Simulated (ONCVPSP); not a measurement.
**Logarithmic derivatives: uranium (U), ONCV**

```
Element                 : U
Generator               : ONCVPSP 4.0.1
Type                    : optimised norm-conserving Vanderbilt (ONCV)
Functional              : PBE
Relativity              : scalar-relativistic
Frozen core             : [Xe] 4f14 5d10
Valence charge          : 14
Reference configuration : 5f3 6s2 6p6 6d1 7s1 7p1
Partial waves           : 6s+7s: rc 2.30 bohr, ncon 4, nbas 8, qcut 4.7 1/bohr, 2 projectors; 6p+7p: rc 2.60 bohr, ncon 4, nbas 8, qcut 6.1 1/bohr, 2 projectors; 6d: rc 4.00 bohr, ncon 5, nbas 10, qcut 3.1 1/bohr, 2 projectors, debl 3 Ha; 5f: rc 1.35 bohr, ncon 4, nbas 8, qcut 9.4 1/bohr, 2 projectors, debl 4 Ha
Local potential         : polynomial inside 1.25 bohr (lpopt 5, dvloc0 4 Ha)
Core correction         : none
```

The phase is arctan(r·R′/R) of the radial function R(r), unwrapped; energies in Ha, scanned from -3 to 5 Ha. A pole is an energy at which the radial function vanishes at the test radius. The pseudo phase is shifted by a multiple of π to meet the all-electron one at the reference energy, and phase errors are pseudo minus all-electron; the curves can meet again beyond the range given. Levels narrower than the energy grid can be missing from the lists of poles. Where the grid stepped over a known ghost or core level, its pole and its step of π were put in at the level’s energy.

| channel | radius (bohr) | reference energy (Ha) | poles, all-electron | poles, pseudo | unbroken range about the reference energy with phases within 0.05 rad | phase error 1 Ha above the reference energy (rad) |
| --- | --- | --- | --- | --- | --- | --- |
| s | 2.33 | -0.19 | -1.55, 3.64 | -2.68, -1.55, 3.54 | above -2.7 | -0.001 |
| p | 2.64 | -0.07 | -0.62, 3.35 | -0.62, 1.57, 3.42 | below 1.4 | -0.022 |
| d | 4.07 | -0.12 | 0.01, 1.43, 3.71 | 0.01, 1.50, 3.81 | below 0.3 | +0.041 |
| f | 1.37 | -0.17 | 2.04 | 2.04 | the whole range | +0.000 |

Note: ghosts flagged at negative energy: s at -73.0 eV, d at -1059.7 eV; GHOST(+) flagged for p at 42.8 eV. A true bound ghost makes a file unfit for plane-wave use.

Phases in the d channel:

| E (Ha) | all-electron | pseudo |
| --- | --- | --- |
| -2.98 | 1.457 | 1.457 |
| -2.54 | 1.446 | 1.446 |
| -2.10 | 1.431 | 1.432 |
| -1.66 | 1.409 | 1.411 |
| -1.22 | 1.374 | 1.376 |
| -0.78 | 1.300 | 1.303 |
| -0.34 | 0.892 | 0.903 |
| 0.10 | -1.694 | -1.684 |
| 0.54 | -3.384 | -3.051 |
| 0.98 | -4.564 | -4.535 |
| 1.42 | -4.710 | -4.694 |
| 1.86 | -4.826 | -4.805 |
| 2.30 | -5.441 | -5.300 |
| 2.74 | -7.646 | -7.644 |
| 3.18 | -7.788 | -7.786 |
| 3.62 | -7.845 | -7.838 |
| 4.06 | -7.892 | -7.874 |
| 4.50 | -7.966 | -7.912 |
| 4.94 | -8.380 | -7.975 |

The phases are scanned on a grid, which can step over a narrow ghost, so a range of agreement may be shorter than given.

Cost: the ONCVPSP run behind this took 8.5 s (wall time) on one thread (processor not recorded).
